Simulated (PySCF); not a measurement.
**NMR problem set**

How the numbers were obtained: σ from GIAO-PBE0/pcSseg-1, geometry from GFN2-xTB, in PySCF 2.14.0 with density-fitted response routines (a single conformation, no solvent, no relativistic terms, rapidly exchanging positions averaged).

Referencing at the same level of theory: ¹H (31.72 ppm) and ¹³C (186.93 ppm) against TMS. Splittings of carbon signals by F and P are missing where no couplings were computed. Where no couplings were computed, multiplicities follow the n + 1 count of equivalent neighbours, and m marks all less simple cases (inequivalent or close neighbours, rings, F or P nearby). Shifts are as computed. Against solution values, carbons near 30 ppm lie about +3 ppm off and those near 130 ppm about +5 ppm. Of 1211 compounds with measured shifts, 218 miss one by over three times the rms of a fit or turn the order of signals round; such compounds aren't used in these exercises.

Question: C$_{9}$H$_{12}$. ¹H NMR (300 MHz, computed): δ 2.36 (m, 1H), 2.30 (m, 2H), 1.82 (m, 2H), 1.57 (m, 2H), 0.68 (m, 1H), 0.35 (m, 2H), 0.19 (m, 2H). ¹³C{¹H} NMR (computed): δ 54.0, 41.5, 30.4, 16.8, 16.6, 2.9. Identify the compound.

Answer: SMILES C1CC1[C@]12C[C@@H]3[C@H](C1)[C@@H]32. Rings plus π bonds: 4 (4 rings in the answer). 6 carbon signals for 9 carbons: some carbons are equivalent by symmetry or fast rotation. Carbon types of the structure: 1 × C, 4 × CH, 4 × CH2, which accounts for all hydrogens. δC 54.0: quaternary sp3 carbon in a ring; saturated and bonded to C and H only. δC 41.5: sp3 CH2 in a ring; a saturated carbon with 2 carbon neighbours and no heteroatom attached. δC 30.4, 16.8, 16.6, 2.9: three-membered-ring carbon. δH 2.36, 1.57, 0.68, 0.35, 0.19: hydrogen on a three-membered-ring carbon.

The shifts were computed for this structure.

Question: C$_{7}$H$_{9}$P. ¹H NMR (600 MHz, computed): δ 7.35 (m, 1H), 6.83 (m, 1H), 6.52 (m, 1H), 6.27 (m, 1H), 5.64 (m, 1H), 5.11 (m, 1H), 2.37 (s, 3H). ¹³C{¹H} NMR (computed): δ 157.6, 155.8, 136.0, 134.8, 134.4, 122.5, 20.6. Give a structure.

Answer: `C=CC1=CPC=C1C`. 7 carbon signals for 7 carbons: no two carbons are equivalent. Carbon types of the structure: 2 × C, 3 × CH, 1 × CH2, 1 × CH3, leaving 1 H on heteroatoms. δC 157.6, 155.8: unsaturated ring carbon. δC 136.0: alkene CH; as expected for a trigonal carbon in a double bond. δC 134.8, 134.4: unsaturated ring CH. δC 122.5: terminal =CH2 carbon; as expected for a trigonal carbon in a double bond.

The shifts were computed for this structure.

Time and hardware: of two timed runs behind this (PBE0/pcSseg-1 NMR shielding; inputs of 17 to 21 atoms), the shorter took 30 s of wall time and the longer 41 s, on one thread of Arm Neoverse V1 (where recorded). Some hosts were shared with other jobs.
